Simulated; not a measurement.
Removal energies from the americium ion Am7+, [Rn] 5f2, by Delta-SCF beside the eigenvalue of the level emptied. Calculated with a radial shooting solver on a logarithmic mesh with Libxc functionals: scalar-relativistic Kohn-Sham, LDA (Slater exchange, Perdew-Wang correlation), spin-polarised, spherical densities, finite nucleus; Fermi nuclear charge, rms radius of each element as measured or else 0.836 A^(1/3) + 0.57 fm. Open shells are filled with parallel spins first.

| removed from | final configuration | Delta-SCF (eV) | -eigenvalue (eV) |
|---|---|---|---|
| 5f | [Rn] 5f1 | 107.58 | 98.030 |
| 6p | [Hg] 5f2 6p5 | 113.90 | 106.88 |
| 6s | [Xe] 4f14 5d10 5f2 6s1 6p6 | 148.91 | 140.91 |
| 5d | [Xe] 4f14 5d9 5f2 6s2 6p6 | 223.52 | 212.33 |

Run times: 5 timed runs behind this needed 0.23 s of wall time each, on one thread (processor not recorded).
